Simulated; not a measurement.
Starting geometry of a relaxation: Al(iBu)3, ligands placed rigidly round Al1: trigonal pyramidal.

```xyz
40

Al    -0.0359     0.4571     0.5824
C      1.6764     0.4571    -0.4876
C      2.8774     0.9210     0.3520
C      3.2166    -0.1151     1.4170
C      2.5601     2.2524     1.0190
H      1.5472     1.1761    -1.3129
H      1.9467    -0.4888    -0.9772
H      3.7549     1.0550    -0.2961
H      2.3464    -0.2640     2.0599
H      4.0530     0.2165     2.0310
H      3.4797    -1.0684     0.9637
H      1.6836     2.1280     1.6649
H      2.3301     3.0125     0.2754
H      3.3922     2.6019     1.6282
C     -0.8919     1.9398    -0.4874
C     -2.2772     1.6747    -1.0961
C     -3.3227     1.5222     0.0039
C     -2.2430     0.4141    -1.9517
H     -0.1927     2.1677    -1.3091
H     -0.9501     2.8760     0.0883
H     -2.5665     2.5204    -1.7367
H     -3.0393     0.6973     0.6552
H     -4.3046     1.3161    -0.4188
H     -3.3902     2.4288     0.6009
H     -1.8889    -0.4252    -1.3428
H     -1.5685     0.5358    -2.7976
H     -3.2320     0.1709    -2.3347
C     -0.8925    -1.0265    -0.4881
C     -0.5498    -2.4503    -0.0281
C     -1.1351    -2.7125     1.3537
C      0.9618    -2.6345     0.0045
H     -0.5712    -0.9259    -1.5373
H     -1.9887    -0.9338    -0.5188
H     -0.9745    -3.1820    -0.7303
H     -0.7095    -2.0000     2.0613
H     -0.9088    -3.7219     1.6926
H     -2.2153    -2.5859     1.3440
H      1.4013    -1.8731     0.6573
H      1.3874    -2.5164    -0.9890
H      1.2340    -3.6170     0.3849
```
Charge 0, spin multiplicity 1.

Task: Where does a relaxation with B3LYP (VWN5)/def2-SVP, restricted as run take it?

Result: After 37 energy evaluations the energy has fallen by 552.1 kJ/mol and the intended bonds are there, in a shape that is trigonal planar. The rigid placement left two isobutyl groups clashing (H25 against C28 and its hydrogens), so the drop includes the relief of that clash and is not the energy of flattening at Al alone. The end point (C1): very flat minimum (lowest mode 18 cm⁻¹; its symmetry is not resolved).

Final distances Al1–C2 1.994 Å, Al1–C15 1.992 Å, Al1–C28 1.997 Å; angles at Al1 118, 118, 124°.

Bonds are judged by distance (1.2 times the sum of covalent radii, 1.32 for bridging hydrogen, 1.5 where pieces are held stiffly; atoms across a flat four-ring of two O, N, S or halogen bridges, and doubly bridged s-block atoms, are not joined).
